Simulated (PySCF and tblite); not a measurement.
Values are calculated unless marked as measured or tabulated.
3 regioisomers of C7H5BrF2:

| isomer | SMILES |
| --- | --- |
| A | [F:1][CH:2]([F:3])[c:4]1[cH:5][cH:6][cH:7][c:8]([Br:9])[cH:10]1 |
| B | [F:1][CH:2]([F:3])[c:4]1[cH:5][cH:6][cH:7][cH:8][c:9]1[Br:10] |
| C | [F:1][CH:2]([F:3])[c:4]1[cH:5][cH:6][c:7]([Br:8])[cH:9][cH:10]1 |

Protocol: conformer search, at most 6 conformers an isomer, GFN2-xTB geometries, energies PBE0/6-31G* (D3(BJ) added where defined), GIAO shieldings PBE0/6-31G*, weights at 298.15 K with GFN2-xTB thermal terms. Programs: PySCF with density fitting and tblite.

(1) What shifts does each isomer give (ppm)?

Spin–orbit effects of the heavy atoms on shieldings are missing. At a carbon that bears Br the missing effect is some 10 ppm, beside I tens of ppm. Unscaled ¹⁹F shifts at such levels can be off by tens of ppm; differences between conformers or isomers are more reliable. Shifts are unscaled: against experiment ¹³C can be off by 15 ppm or more and ¹H by 0.8 ppm. The search found a single conformer for at least one isomer; other rotamers may be missing.

Results:

(1) 
A: ¹H (against TMS): 7.64 (H10, 1H), 7.56 (H7, 1H), 7.48 (H6, 1H), 7.47 (H5, 1H), 7.01 (H2, 1H). ¹³C (against TMS): 134.1 (C8), 133.0 (C4), 127.7 (C7), 124.8 (C10), 123.7 (C6), 119.3 (C5), 114.1 (C2). ¹⁹F (against CFCl3): -133.5 (F1/F3).

B: ¹H (against TMS): 8.01 (H5, 1H), 7.52 (H8, 1H), 7.51 (H6, 1H), 7.50 (H7, 1H), 7.39 (H2, 1H). ¹³C (against TMS): 132.4 (C9), 131.6 (C4), 127.5 (C8), 125.0 (C7), 124.7 (C5), 122.3 (C6), 114.0 (C2). ¹⁹F (against CFCl3): -119.3 (F1/F3).

C: ¹H (against TMS): 7.57 (H6/H9, 2H), 7.56 (H5/H10, 2H), 7.02 (H2, 1H). ¹³C (against TMS): 135.4 (C7), 130.6 (C4), 126.8 (C6/C9), 121.7 (C5/C10), 114.4 (C2). ¹⁹F (against CFCl3): -133.3 (F1/F3).

The run behind this (15 atoms in its input) took 8.8 min (wall time) on one thread of Arm Neoverse N1, with a peak memory of 1 GiB. The host was shared with other jobs.
